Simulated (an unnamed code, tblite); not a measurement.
Isomers of Ge5O5 (singlet), found by a short tight-binding search and relaxed with r2SCAN-D4/def2-SVP in the unnamed code.

The xTB rows come from tblite.

Other spin states weren't relaxed.

A:

Cartesian coordinates in Å:
```
Ge -2.0701 0.7425 -0.8595
Ge 2.3862 -0.8464 0.5219
Ge -0.7190 -1.9557 1.1400
Ge 0.5375 -0.3217 -1.4939
Ge 0.3376 2.0778 1.0219
O -0.9206 -1.0485 -0.4145
O -0.5988 0.9508 -1.9836
O 1.2594 0.6559 0.2019
O 1.0875 -1.8559 1.2479
O -1.2997 1.6012 0.6179
```

B:

Cartesian coordinates in Å:
```
Ge -0.0681 -1.1470 1.1602
Ge -1.4600 1.8170 0.0936
Ge 1.6381 1.7427 0.5458
Ge 2.3118 -1.4754 0.1030
Ge -1.2316 -1.5700 -1.0898
O 2.6478 0.3552 0.2384
O -2.6893 0.4213 0.0082
O 0.6199 -1.3128 -0.7777
O 0.0024 0.8208 0.9311
O -1.7711 0.3482 -1.2126
```

Question: Estimate their order by electronic energy at PBE0-D4/def2-TZVP, counted from the lowest.

Answer: A (0.0) < B (101.1), in kcal/mol.

Question: Do the other levels pick the same lowest one?

Answer: All that were run do. Energies above each level's lowest (kcal/mol):

```json
{"level": "GFN1-xTB", "A": "0.0", "B": "81.7"}
{"level": "GFN2-xTB", "A": "0.0", "B": "102.3"}
{"level": "PBE-D4/def2-TZVP", "A": "0.0", "B": "90.8"}
{"level": "r2SCAN-D4/def2-TZVP", "A": "0.0", "B": "98.6"}
{"level": "PBE0-D4/def2-TZVP", "A": "0.0", "B": "101.1"}
```
Point groups (tolerance 0.1 Å): A not assigned, B not assigned. Lower isomers may exist.

Time and hardware: 10 timed runs behind this (inputs of 10 atoms), on Arm Neoverse V1. Among them: PBE0-D4/def2-TZVP single point in the unnamed code (2 runs), 43 to 53 s each on 4 threads. The hosts were shared, so the times are rough. The unnamed code was a development build.
